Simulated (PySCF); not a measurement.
PySCF was given this input:
```python
from pyscf import gto, scf, dft
from pyscf.hessian import thermo

mol = gto.Mole()
mol.atom = '''
    B    -0.16595921   -1.01505378    1.01799042
    F     1.11104126   -0.98224445    1.32622349
    H    -0.90754552   -1.73912420    1.57697139
    N    -0.69028851   -0.16216164   -0.01543788
    C    -0.33188607    0.71138449   -0.83367853
    O    -0.17983671    1.56517721   -1.68659982
'''
mol.basis = 'sto-3g'
mol.verbose = 3
mol.nucprop = {3: {'mass': 2.0141018}}
mol.build()

mf = dft.RKS(mol)
mf.xc = 'pbe0'
mf.kernel()
hess = mf.Hessian().kernel()
freq = thermo.harmonic_analysis(mf.mol, hess)
print('frequencies / cm-1', freq['freq_wavenumber'].round(1))
th = thermo.thermo(mf, freq['freq_au'], 298.15, 101325)
print('ZPE / Eh', th['ZPE'][0])
```

**Question.** What does this run give for the HOMO-LUMO gap, dipole moment, Mulliken (on the basis functions themselves) charges in atom order, number of basis functions?

**Answer.** 
```
Item                                                                                                                  Result
------------------------------------------------------------------  --------------------------------------------------------
HOMO-LUMO gap                                                                                                        7.66 eV
dipole moment                                                                                                         0.80 D
Mulliken (on the basis functions themselves) charges in atom order  B1 0.33, F2 -0.09, H3 -0.04, N4 -0.34, C5 0.27, O6 -0.13
number of basis functions                                                                                                 26
```
